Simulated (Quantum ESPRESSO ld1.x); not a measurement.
Species: At+. Configuration: [Hg] 6p4 (the NIST ground configuration). Method: non-relativistic Kohn-Sham, revPBE, spin-unpolarised, spherical densities, point nucleus; relativity is left out, which matters for an element this heavy; computed with ld1.x of Quantum ESPRESSO 7.5.

Normalised radial functions P(r) = r R(r), r in bohr:

```
   r/bohr * 4d, o 6s, + 6p (the largest magnitude, 1.74, reaches the edge; | marks zero, & curves that meet)
0.0006874                             &
0.0008002                             &
0.0009316                             &
 0.001084                             &
 0.001263                             &
  0.00147                             &
 0.001697                             &o
 0.001976                             &o
   0.0023                             &o
 0.002678                             &o
 0.003118                             &o
  0.00363                             &o
 0.004225                             &o
 0.004919                             &o
 0.005726                             &o
 0.006667                             &o
 0.007761                             &o
 0.009035                             &o
  0.01043                             *&
  0.01215                             *&
  0.01414                             |&
  0.01646                             |&
  0.01917                             o&
  0.02231                             o+*
  0.02597                             o &
  0.03024                            o| +*
   0.0352                            o| + *
  0.04098                           o | +   *
  0.04771                           o | +     *
  0.05554                           o |+        *
  0.06466                           o |+          *
  0.07467                            o+             *
  0.08693                            +o               *
   0.1012                           + |o              *
   0.1178                           + |  o           *
   0.1372                           + |  o        *
   0.1597                           + |  o   *
   0.1859                            +*o
   0.2164                    *       o|+
   0.2519            *             o  | +
   0.2933      *                  o   |  +
   0.3414  *                      o   |  +
   0.3975  *                       o  | +
   0.4627     *                       &
   0.5344         *                 + |  o
   0.6221               *         +   |     o
   0.7242                    *   +    |     o
   0.8431                        &    |    o
   0.9815                          +* | o
    1.143                          o *|+
     1.33                      o      *   +
    1.549                  o          *       +
    1.803                 o           *         +
    2.099                 o           *          +
    2.443                  o          *          +
    2.844                     o       *         +
    3.285                       o     *       +
    3.824                          o  *    +
    4.452                           o *  +
    5.183                            o* +
    6.034                             &+
    7.024                             &
    8.177                             &
```

4d: eigenvalue -506.81 eV, 1 radial node at r = 0.185 bohr, <r> = 0.409 bohr, 90 % of the charge inside 0.606 bohr. 6s: eigenvalue -23.080 eV, 5 radial nodes at r = 0.0226, 0.0840, 0.208, 0.460, 1.04 bohr, <r> = 2.16 bohr, 90 % of the charge inside 3.10 bohr. 6p: eigenvalue -14.406 eV, 4 radial nodes at r = 0.0718, 0.200, 0.467, 1.11 bohr, <r> = 2.53 bohr, 90 % of the charge inside 3.70 bohr.

Timing: the run behind this took 0.66 s (wall time) on one thread (processor not recorded).
